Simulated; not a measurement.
All-electron atom: Pu62+ in [Ar] 3d10 4s2 4p2. All-electron calculation, scalar-relativistic Kohn-Sham, exchange-only LDA, spin-polarised, spherical densities, point nucleus; open shells are filled with parallel spins first (spin-orbit coupling, left out, can overturn this in heavy ions). Program: a radial shooting solver on a logarithmic mesh with Libxc functionals.

Unscreened Slater integrals over Kohn-Sham orbitals (cm^-1). They are taken over the spin-up orbitals. Empty in this configuration: 4d.

integral     value
F0(4p,4p)   676600
F2(4p,4p)   349110
F0(4p,4s)   690710
G1(4p,4s)   460280
F0(4p,3d)   853630
F2(4p,3d)   254290
G1(4p,3d)    82208
G3(4p,3d)    84035
F0(4p,3p)   839210
F2(4p,3p)   270570
G0(4p,3p)    74672
G2(4p,3p)    89313
F0(4p,4d)   680860
F2(4p,4d)   345260
G1(4p,4d)   424280
G3(4p,4d)   273610
F0(4s,4s)   706600
F0(4s,3d)   880040
G2(4s,3d)    88482
F0(4s,3p)   864630
G1(4s,3p)    91262
F0(4s,4d)   695890
G2(4s,4d)   344010
F0(3d,3d)  1517100
F2(3d,3d)   779000
F4(3d,3d)   502660
F0(3d,3p)  1420200
F2(3d,3p)   682480
G1(3d,3p)   740990
G3(3d,3p)   492010
F0(3d,4d)   874110
F2(3d,4d)   272540
F4(3d,4d)   139720
G0(3d,4d)    85613
G2(3d,4d)   111850
G4(3d,4d)    88999
F0(3p,3p)  1365300
F2(3p,3p)   679960
F0(3p,4d)   851250
F2(3p,4d)   271830
G1(3p,4d)    67105
G3(3p,4d)    71205
F0(4d,4d)   687870
F2(4d,4d)   348130
F4(4d,4d)   237900

Derived for the open shells (J is the average intra-shell exchange parameter used in DFT+U). 4p: J = F2/5 = 69820 cm^-1.

Time and hardware: the calculation behind this took 0.19 s of wall time on one thread (processor not recorded).
